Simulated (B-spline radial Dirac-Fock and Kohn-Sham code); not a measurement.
**Photoemission from Es at 11600 eV, detector at θ = 30°, φ = 0°**

System: neutral einsteinium in the configuration 1s2 2s2 2p6 3s2 3p6 3d10 4s2 4p6 4d10 4f14 5s2 5p6 5d10 5f11 6s2 6p6 7s2. Calculated with a radial B-spline solver, using Dirac-Hartree-Slater photoionisation with a Latter tail; cross sections with all multipoles, angular parameters from the dipole term and its interference with E2. Thresholds are orbital energies of the model. For linearly polarised light dσ/dΩ = σ/(4π) [1 + β P₂(cos θ) + (δ + γ cos²θ) sin θ cos φ], with θ from the polarisation vector and φ the angle between the beam and the projection of the electron momentum on the plane normal to the polarisation. The dipole factor is 1 + βP₂ and the non-dipole term is the rest of the bracket. Open shells are filled statistically over j.

| subshell | threshold (eV) | σ (kb) | β | γ | δ | dipole factor | non-dipole term | dσ/dΩ (kb/sr) |
| --- | --- | --- | --- | --- | --- | --- | --- | --- |
| 3s | 6953.4 | 4.33 | 1.71 | 0.63 | -0.009 | 2.068 | +0.233 | 0.794 |
| 3p1/2 | 6565.5 | 6.61 | 1.55 | 0.04 | -0.006 | 1.968 | +0.011 | 1.04 |
| 3p3/2 | 5246.7 | 12.8 | 1.64 | -0.02 | 0.034 | 2.026 | +0.011 | 2.08 |
| 3d3/2 | 4625.0 | 10.1 | 1.33 | 0.83 | 0.158 | 1.834 | +0.388 | 1.78 |
| 3d5/2 | 4368.5 | 12.5 | 1.24 | 1.01 | 0.155 | 1.776 | +0.456 | 2.22 |
| 4s | 1856.5 | 1.40 | 1.75 | 0.03 | -0.011 | 2.094 | +0.006 | 0.234 |
| 4p1/2 | 1674.0 | 1.88 | 1.67 | 0.13 | -0.012 | 2.042 | +0.045 | 0.312 |
| 4p3/2 | 1315.6 | 3.38 | 1.76 | 0.23 | 0.034 | 2.099 | +0.104 | 0.593 |
| 4d3/2 | 1023.6 | 2.27 | 1.42 | 1.16 | 0.128 | 1.886 | +0.500 | 0.431 |
| 4d5/2 | 959.2 | 2.82 | 1.24 | 1.26 | 0.141 | 1.774 | +0.541 | 0.519 |
| 4f5/2 | 573.1 | 0.446 | 0.86 | 1.72 | 0.390 | 1.535 | +0.840 | 0.0843 |
| 4f7/2 | 555.1 | 0.528 | 0.81 | 1.72 | 0.407 | 1.504 | +0.847 | 0.0987 |
| 5s | 428.4 | 0.403 | 1.76 | -0.05 | -0.011 | 2.100 | -0.024 | 0.0666 |
| 5p1/2 | 352.6 | 0.499 | 1.68 | 0.19 | -0.012 | 2.053 | +0.065 | 0.0842 |
| 5p3/2 | 259.9 | 0.861 | 1.78 | 0.30 | 0.033 | 2.112 | +0.129 | 0.153 |
| 5d3/2 | 147.6 | 0.484 | 1.43 | 1.23 | 0.122 | 1.892 | +0.521 | 0.0931 |
| 5d5/2 | 133.8 | 0.593 | 1.23 | 1.30 | 0.138 | 1.770 | +0.557 | 0.110 |
| 5f5/2 | 10.83 | 0.0446 | 0.84 | 1.72 | 0.384 | 1.528 | +0.837 | 0.00839 |
| 5f7/2 | 8.85 | 0.0509 | 0.79 | 1.72 | 0.401 | 1.497 | +0.845 | 0.00948 |
| 6s | 62.30 | 0.0821 | 1.76 | -0.07 | -0.011 | 2.101 | -0.030 | 0.0135 |
| 6p1/2 | 39.46 | 0.0850 | 1.69 | 0.21 | -0.013 | 2.055 | +0.071 | 0.0144 |
| 6p3/2 | 24.83 | 0.125 | 1.78 | 0.32 | 0.033 | 2.114 | +0.135 | 0.0223 |
| 7s | 5.56 | 0.00624 | 1.76 | -0.07 | -0.011 | 2.101 | -0.031 | 0.00103 |
